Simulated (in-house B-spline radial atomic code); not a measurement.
**RPA and G0W0 on LC-wPBE: Og6+**

Configuration [Rn] 5f14 6d10 7s2, mean-field start LC-wPBE. Computed with a B-spline radial code for spherical atoms: all electrons, scalar-relativistic (spin-free one-electron X2C), finite nucleus, each spin shell either full or empty, empty states to l = 9 with an (l + 1/2)⁻⁴ tail; G0W0 by contour deformation at full frequency.

The configuration is carried over from the isoelectronic series.

Without the two-electron picture change, the correlation of inner shells comes somewhat too large for so heavy an element.

Command:
```bash
python run_gw.py task.json out
```
Settings (radii: box in bohr, nucleus in fm):
```
Z                        118
electrons                112
configuration            [Rn] 5f14 6d10 7s2
hamiltonian              x2c
method                   lc_wpbe
lmax                     9
rms_radius               6.13519
spin_polarised           False
box_radius               9.29
intervals                65
ion_configuration        [Rn] 5f14 6d10 7s1
```

Cost of the run: 34 s on 1 thread of Arm Neoverse N1, with other jobs on the host.

Energies (hartree):

| term | value |
| --- | --- |
| mean-field total | -54322.00257 |
| Hartree-Fock functional on these orbitals | -54300.08049 |
| direct second order | -12.556 |
| second-order exchange | 3.0033 |
| SOSEX correction | 2.8716 |

(1) What is the RPA correlation energy, and what remains with SOSEX?

Quasi-particle levels (eV):

```
level  occupied  mean field  Σx - vxc     Σc  QP weight     G0W0
   7s       yes      -91.83     -0.49      ?          ?        ?
   6d       yes     -103.83     -3.37  -0.76      0.967  -107.96
   5f       yes     -224.05    -13.72   4.38      0.914  -233.39
   7p        no      -57.48      2.10  -1.53      0.981   -56.91
```

G0W0 = mean field + (Σx - vxc) + Σc, with Σc (partial-wave tail included) taken at the quasi-particle energy. Only the outer levels were computed. Levels of low weight are left out.

(2) Where does G0W0 put 7s?

(3) What does it cost to remove one electron (to [Rn] 5f14 6d10 7s1) by differences of total energies, each species on its own start (correlation terms add to the Hartree-Fock functional)?

## Answers

(1) RPA gives -11.221 hartree (-2.73 eV per electron); RPA + SOSEX gives -8.3492, and the second-order doubles -9.5524 hartree (no singles). RPA lacks exchange-type terms and so overcorrelates at short range.

(2) At -94.44 eV, with Σc = -2.12 eV and a quasi-particle weight of 0.975.

(3) LC-wPBE 93.44 eV, Hartree-Fock functional 91.87 eV, + RPA 94.19 eV, + RPA + SOSEX 93.77 eV, + second order 95.06 eV.
